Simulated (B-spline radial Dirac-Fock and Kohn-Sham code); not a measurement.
## Core-level shifts of darmstadtium with charge state

Method: Dirac-Fock energy differences between relaxed states, corrected for Breit and QED terms. Computed with a radial atomic solver. Each ion is free and in its tabulated ground configuration. The model has no electron correlation.

Reference: Ds⁷⁸⁺, [Ar] 3d10 4s2 4p2, with L1 42460.8 eV, L3 31711.4 eV, M1 15238.2 eV, M2 14762.5 eV, M3 12313.1 eV, Kα1 (K-L3) 155726.2 eV, Kβ1 (K-M3) 175124.5 eV. Shifts from it, in eV (a dash: the subshell is empty, belongs to an open shell averaged over j, or its hole state is left out as unreliable):

```csv
ion,configuration,L1,L3,M1,M2,M3,Kα1,Kβ1
Ds⁷⁹⁺,[Ar] 3d10 4s2 4p1,+148.7,+146.1,+128.3,+129.3,+124.7,+22.04,+43.51
Ds⁸⁰⁺,[Ar] 3d10 4s2,+298.3,+293.2,+257.3,+259.4,+250.0,+44.40,+87.62
Ds⁸¹⁺,[Ar] 3d10 4s1,+448.3,+446.9,–,+396.6,+381.8,+62.72,+127.84
Ds⁸²⁺,[Ar] 3d10,+604.7,+601.5,+520.5,+534.6,+514.2,+89.29,+176.55
Ds⁸³⁺,[Ar] 3d9,+876.9,+870.5,+729.7,+748.8,+710.5,+100.40,+260.38
Ds⁸⁴⁺,[Ar] 3d8,+1151.4,+1141.7,+940.2,+964.5,+908.1,+111.87,+345.47
Ds⁸⁵⁺,[Ar] 3d7,?,?,?,?,?,?,?
Ds⁸⁶⁺,[Ar] 3d6,+1707.3,+1690.7,+1365.4,+1400.3,+1307.3,+135.90,+519.39
```

**Question.** Give the missing shifts for Ds⁸⁵⁺.

**Answer.** L1 +1428.2, L3 +1415.1, M1 +1152.2, M2 +1181.7, M3 +1107.0, Kα1 +123.71, Kβ1 +431.80 (eV).

Over this range L1 (2s) moves by +1707.3 eV and Kα1 by +135.9 eV: a line is a difference of two levels that shift in the same direction.
